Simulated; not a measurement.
cis-Ni(CN)2(CO)2 (NiC₄N₂O₂). The state is a singlet with charge 0. Geometry PBE0-D4/def2-SVP.

```xyz
9

Ni    0.0637    0.0935    0.0305
C    -0.3558   -0.8027   -1.5210
N    -0.5686   -1.3074   -2.5464
C    -0.9834   -1.1586    0.8802
N    -1.6257   -1.9064    1.4965
C     0.3324    0.8056    1.6919
O     0.4628    1.2008    2.7381
C     1.0439    1.2101   -1.0334
O     1.6307    1.8651   -1.7365
```

The 6-31G sets use Cartesian d functions. B3LYP takes the VWN-RPA correlation. The restricted singlet is unstable towards broken spin symmetry in Hartree–Fock (as tested in another run); at HF/6-31G this wasn't settled.

Estimate the orbital energies around the gap (eV) with HF/6-31G, PBE-D4/def2-SVP, r2SCAN-D4/def2-TZVP, B3LYP-D4/6-31G, PBE0-D4/def2-TZVP.


| orbital | HF/6-31G | PBE-D4/def2-SVP | r2SCAN-D4/def2-TZVP | B3LYP-D4/6-31G | PBE0-D4/def2-TZVP |
| --- | --- | --- | --- | --- | --- |
| HOMO−5 | -13.85 | -8.17 | -8.92 | -9.51 | -10.26 |
| HOMO−4 | -13.82 | -7.94 | -8.45 | -9.14 | -9.71 |
| HOMO−3 | -12.46 | -7.84 | -8.36 | -9.00 | -9.56 |
| HOMO−2 | -12.34 | -7.74 | -8.21 | -8.92 | -9.49 |
| HOMO−1 | -11.87 | -7.68 | -8.17 | -8.81 | -9.24 |
| HOMO | -11.53 | -7.49 | -8.04 | -8.78 | -9.11 |
| LUMO | -0.79 | -4.48 | -4.62 | -4.07 | -3.87 |
| LUMO+1 | 0.46 | -3.95 | -4.16 | -3.02 | -2.88 |
| LUMO+2 | 1.43 | -3.41 | -3.45 | -2.98 | -2.67 |
| LUMO+3 | 1.94 | -3.10 | -3.09 | -2.62 | -2.24 |
| LUMO+4 | 2.36 | -2.75 | -2.74 | -2.08 | -1.76 |
| LUMO+5 | 3.21 | -0.78 | -0.83 | -0.11 | 0.15 |

Timing: 5 timed runs behind this (inputs of 9 atoms) took 1.4 to 18 s of wall time each (median 6 s), on 4 threads of Arm Neoverse N1. Of these: PBE-D4/def2-SVP single point, 2.5 s; B3LYP-D4/6-31G single point, 6 s; r2SCAN-D4/def2-TZVP single point, 12 s; PBE0-D4/def2-TZVP single point, 18 s. The times give a sense of scale, and aren't a controlled comparison. The hosts were shared with other jobs. The program was a development build.
